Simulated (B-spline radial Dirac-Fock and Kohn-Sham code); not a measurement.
# Electron momentum distribution of Lr³⁺: Compton profiles

System: the Lr³⁺ ion, [Rn] 5f13 6d1 (an excited configuration).

Method: the impulse approximation on relativistic Hartree-Fock (Dirac-Fock) wave functions, averaged over the configuration. Computed with a radial finite-basis atomic code. pz is in atomic units of momentum; subshell profiles are per electron, for a selection of subshells; open shells are spread over both j values by their weights.

```
  pz  J total   J 3s1/2   J 4p1/2   J 4d5/2   J 6d5/2
   0    9.509    0.0491    0.0593    0.0508     0.385
0.14    9.490    0.0491    0.0593    0.0508     0.385
 0.2    9.469    0.0491    0.0593    0.0508     0.385
0.29    9.421    0.0491    0.0593    0.0508     0.385
0.41    9.322    0.0490    0.0593    0.0508     0.382
0.58    9.100    0.0489    0.0593    0.0508     0.369
0.82    8.614    0.0487    0.0593    0.0508     0.318
 1.2    7.615    0.0483    0.0592    0.0508     0.188
 1.6    6.670    0.0477    0.0591    0.0508    0.0792
 2.3    5.596    0.0461    0.0584    0.0508    0.0128
 3.3    4.381    0.0432    0.0558    0.0503   0.00560
 4.7    2.926    0.0379    0.0485    0.0477   0.00364
 6.7    1.953    0.0291    0.0325    0.0385  0.000729
 9.5    1.338    0.0176    0.0130    0.0202  0.000416
  13   0.8296   0.00827   0.00480   0.00607  0.000204
  19   0.4143   0.00382   0.00397   0.00223  3.59e-05
  27   0.1969   0.00348   0.00130   0.00173  2.94e-05
  38  0.08688   0.00156  0.000263  0.000564  1.05e-05
  54  0.03424  0.000245  0.000222  8.42e-05  1.58e-06
  77  0.01307  0.000112  0.000103  7.30e-06    < 1e-6
```

J(0) = 9.509. The 6p3/2 subshell gives the largest part, 15 %.

Mean momentum ⟨p⟩ by subshell (a.u.): 1s1/2 142, 2s1/2 50.0, 2p1/2 64.2, 2p3/2 47.3, 3s1/2 24.1, 3p1/2 28.6, 3p3/2 23.6, 3d3/2 28.3, 3d5/2 27.0, 4s1/2 13.0, 4p1/2 14.7, 4p3/2 12.6, 4d3/2 14.3, 4d5/2 13.7, 4f5/2 15.2, 4f7/2 15.0, 5s1/2 6.79, 5p1/2 7.34, 5p3/2 6.35, 5d3/2 6.57, 5d5/2 6.29, 5f5/2 5.48, 5f7/2 5.32, 6s1/2 2.90, 6p1/2 2.98, 6p3/2 2.40, 6d3/2 1.90, 6d5/2 1.80.
